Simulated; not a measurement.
Ideal-gas functions of Cl₂F₂H₂Si₂ (`F[SiH](F)[SiH](Cl)Cl`) at 800 K and 1 bar, from a frequency run at PBE0-D4/def2-TZVP.

Molar mass 167.09 g/mol, point group Cs (symmetry number 1), electronic degeneracy 1, moments of inertia 283.454, 483.688, 723.085 u Å². Harmonic wavenumbers (cm⁻¹, unscaled): 26, 65, 123, 161, 190, 225, 332, 457, 543, 585, 716, 773, 809, 828, 892, 951, 2251, 2253.

Use S(trans) = R[1.5 ln M + 2.5 ln T − 1.1517]; rotational temperatures θ = 24.2544 K / I; S(rot) = R[ln(√π/σ · √(T³/θAθBθC)) + 1.5]; for each mode x = 1.438777 ν̃/T, S = R[x/(eˣ − 1) − ln(1 − e⁻ˣ)] and H = RT x/(eˣ − 1); 1 cm⁻¹ = 0.0119627 kJ/mol; R = 8.31446 J/(mol·K).

Question: By hand: the entropy, in J/(mol·K).

Answer: Translation 193.2. Rotation: θ = 0.0856, 0.0501, 0.0335 K, giving 137.4. Vibration, mode by mode: 33.78, 26.17, 20.87, 18.65, 17.28, 15.89, 12.72, 10.18, 8.83, 8.27, 6.76, 6.21, 5.89, 5.73, 5.22, 4.80, 0.74, 0.74, in all 208.8. Electronic 0.0. Sum 539.4 J/(mol·K).

Question: By hand: H − E and G − E in kJ/mol, counted from the electronic energy.

Answer: Zero-point energy ½ × 12180 × 0.0119627 = 72.9; thermal vibration 70.6; translation, rotation and pV give 4 RT = 26.6. H − E = 170.1 kJ/mol, and G − E = 170.1 − 800 × 539.4/1000 = -261.4 kJ/mol.

Vibration gives 39 % of the entropy, 80.8 J/(mol·K) of it from the modes under 150 cm⁻¹: soft modes count most, and the harmonic formula is weakest for them. The sum counts one conformer and one mirror image; others add a mixing term.

Wall times of runs on this molecule (8 atoms): PBE0-D4/def2-TZVP relaxation, 20 s; PBE0-D4/def2-TZVP vibrational analysis, 1.7 min. They ran on 4 threads of Intel Xeon Platinum 8488C. The hosts were shared, so the times are rough. The program was a development build.
